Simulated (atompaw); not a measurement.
**Be (Z = 4): PAW (atompaw) pseudisation with PBE, non-relativistic reference atom.**

Be (Z = 4), PAW, made with atompaw 4.2.0.5 (PBE, non-relativistic). Core [He], reference 2s1 2p1. Waves: 2s (bound); 2s channel at 1.65 Ry; 2p (bound); 2p channel at 2.3 Ry. Local part: vpsmatchnc scheme with l = 2 at 0.5 Ry, radius 2.85 bohr. Core correction: smooth core density matched at 1.95 bohr. Augmentation charge: sinc compensation charge, radius 2.60 bohr; PAW radius 3.00 bohr; waves and projectors: bloechl.

Does the generator finish with these settings?

Yes, a potential is produced.

Estimate the cutoffs (Ry, on a coarse ladder) from which the occupation-weighted sum of valence levels, in a spherical-Bessel basis at the reference potential, stays within 10 and 1 mRy of its value at 400 Ry.

8 Ry and 12 Ry.

Does the potential have ghost states?

No extra level below or beside the all-electron valence levels (s, p, d, f tested).

Is the overlap operator S = 1 + Σ q|β⟩⟨β| positive definite (Bessel basis up to 400 Ry)?

Yes: its lowest eigenvalue is 0.57 (s channel).

Time and hardware: the atompaw run behind this took 0.4 s of wall time on one thread (processor not recorded).
